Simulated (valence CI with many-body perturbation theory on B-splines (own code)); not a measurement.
Values are calculated unless marked as measured or tabulated.
Ladder of approximations for U⁹⁺

Level of theory: valence CI with perturbative core correlation (CI+MBPT): five valence electrons over a frozen Dirac-Fock core [Xe] 4f14 5d10, a basis of 7 s, 7 p, 7 d, 7 f, 4 g, 2 h functions for each j, with the one-electron correlation potential Σ1, the two-electron term Σ2, the three-electron term Σ3, Breit, model QED; selected CI, second order for the rest, scaled by the run's own slope (own B-spline code, finite nucleus).

No measured spectrum was set against this ion. As an estimate, levels hold to about 250 cm⁻¹ or 0.2 % of their energy and the worst to 1 %, as in measured heavy ions of charge 2 to 7; those with d or f electrons hold less well. Core correlation moves these levels by up to 24000 cm⁻¹, and in measured spectra 5 to 20 % of such shifts remained as error; rates that hang on mixing are uncertain with them. Among the levels kept, up to 890 cm⁻¹ of a level comes from second order outside the variational space, and about a tenth of that is noise between levels of different J, which matters for small intervals.

Each rung adds one term. CI alone is the Dirac-Coulomb CI over the frozen core; QED comes last and gives the full result, which names the levels. Energies are above (6s^2 6p1/2^2 6p3/2) J=3/2 on the same rung, in eV.

Levels are named by their leading jj configuration (3d3/2^4 stands for four electrons in 3d with j = 3/2), which in mixed levels can hold well under half, so a name can repeat and another be missing. Letters in brackets count levels of one name in rising energy.

```csv
Level,CI alone,Σ1,Σ2,Σ3,Breit,QED,Full
(5f5/2 6s^2 6p1/2^2) J=5/2,9.226,-0.1146,-1.4698,-0.0757,-0.1631,-0.0480,7.355
(5f7/2 6s^2 6p1/2^2) J=7/2,10.827,-0.0359,-1.4960,-0.1194,-0.1987,-0.0444,8.932
(6s^2 6p1/2 6p3/2^2) J=3/2,10.906,+0.3169,+0.1808,+0.0592,-0.1340,+0.0062,11.335
(6s^2 6p1/2 6p3/2^2) J=5/2,12.315,+0.3001,+0.0099,+0.0710,-0.1409,+0.0037,12.559
(6s^2 6p1/2 6p3/2^2) J=1/2,14.051,+0.3376,-0.0292,+0.0422,-0.1335,+0.0045,14.272
(5f5/2 6s^2 6p1/2 6p3/2) J=7/2,19.829,+0.1810,-1.2907,+0.0216,-0.2936,-0.0426,18.405
(5f5/2 6s^2 6p1/2 6p3/2) J=5/2 [a],20.137,+0.1830,-1.2883,-0.0339,-0.2896,-0.0416,18.667
(5f5/2 6s^2 6p1/2 6p3/2) J=3/2 [a],20.771,+0.1920,-1.3529,-0.0540,-0.2905,-0.0420,19.224
(5f5/2 6s^2 6p1/2 6p3/2) J=9/2,21.022,+0.2265,-1.2857,-0.0398,-0.3075,-0.0412,19.574
(5f7/2 6s^2 6p1/2 6p3/2) J=7/2 [a],21.064,+0.2534,-1.2925,-0.0196,-0.3160,-0.0396,19.650
(5f7/2 6s^2 6p1/2 6p3/2) J=9/2 [a],21.511,+0.2775,-1.3272,-0.0496,-0.3213,-0.0382,20.052
(5f7/2 6s^2 6p1/2 6p3/2) J=5/2 [a],21.680,+0.2751,-1.3681,-0.0065,-0.3174,-0.0387,20.224
(5f5/2 6s^2 6p1/2 6p3/2) J=5/2 [b],21.970,+0.2042,-1.3915,-0.0375,-0.3033,-0.0420,20.400
(5f5/2 6s^2 6p1/2 6p3/2) J=3/2 [b],22.110,+0.2332,-1.3622,-0.0158,-0.2967,-0.0419,20.626
(5f7/2 6s^2 6p1/2 6p3/2) J=7/2 [b],22.333,+0.2713,-1.3483,-0.0466,-0.3223,-0.0395,20.847
(5f7/2 6s^2 6p1/2 6p3/2) J=11/2,22.513,+0.2991,-1.2680,-0.0997,-0.3301,-0.0366,21.078
(5f7/2 6s^2 6p1/2 6p3/2) J=7/2 [c],22.876,+0.2404,-1.3745,-0.1004,-0.3171,-0.0423,21.282
(5f5/2 6s^2 6p1/2 6p3/2) J=1/2,22.936,+0.2109,-1.4556,-0.0747,-0.2907,-0.0426,21.283
(5f7/2 6s^2 6p1/2 6p3/2) J=9/2 [b],22.998,+0.2700,-1.2981,-0.1038,-0.3280,-0.0408,21.497
(5f7/2 6s^2 6p1/2 6p3/2) J=3/2,23.874,+0.3146,-1.4092,-0.0783,-0.3285,-0.0385,22.334
(5f7/2 6s^2 6p1/2 6p3/2) J=5/2 [b],23.991,+0.3011,-1.3685,-0.1536,-0.3310,-0.0391,22.400
(6s^2 6p3/2^3) J=3/2,25.838,+0.6130,+0.0749,+0.0191,-0.2714,+0.0093,26.283
(5f5/2^2 6s^2 6p1/2) J=9/2,30.273,+0.0344,-2.9111,-0.0746,-0.4383,-0.0883,26.795
(5f5/2^2 6s^2 6p1/2) J=5/2,31.370,+0.0755,-2.9003,-0.0836,-0.4408,-0.0873,27.934
(5f5/2 5f7/2 6s^2 6p1/2) J=11/2 [a],31.655,+0.1322,-2.8906,-0.0994,-0.4751,-0.0848,28.237
(5f5/2^2 6s^2 6p1/2) J=7/2,31.756,+0.1164,-2.9259,-0.0805,-0.4540,-0.0863,28.326
(5f5/2 5f7/2 6s^2 6p1/2) J=9/2 [a],31.821,+0.1366,-2.9346,-0.0645,-0.4698,-0.0845,28.404
(5f5/2^2 6s^2 6p1/2) J=3/2,31.876,+0.1513,-2.8371,-0.0489,-0.4440,-0.0849,28.613
(5f5/2 5f7/2 6s^2 6p1/2) J=7/2 [a],32.068,+0.1349,-2.8764,-0.0908,-0.4571,-0.0857,28.693
(5f5/2 5f7/2 6s^2 6p1/2) J=5/2 [a],32.430,+0.1409,-2.9841,-0.0497,-0.4628,-0.0844,28.990
(5f7/2^2 6s^2 6p1/2) J=11/2,32.725,+0.2498,-2.9054,-0.0650,-0.4991,-0.0808,29.425
```

The middle columns are the shifts that each term adds.

(1) How does the ionisation energy move along the ladder, and which term matters most?

Results:

(1) CI alone 129.88, + Σ1 131.58, + Σ2 131.14, + Σ3 131.04, + Breit 130.99, + QED 130.98 eV. The largest step is Σ1, 1.71 eV. NIST lists 128.9 ± 2.2 eV (theoretical).

Run time: the calculation behind this took 13 min (wall time) on one thread of Intel Xeon at 2.3 GHz. The host was shared with other jobs.
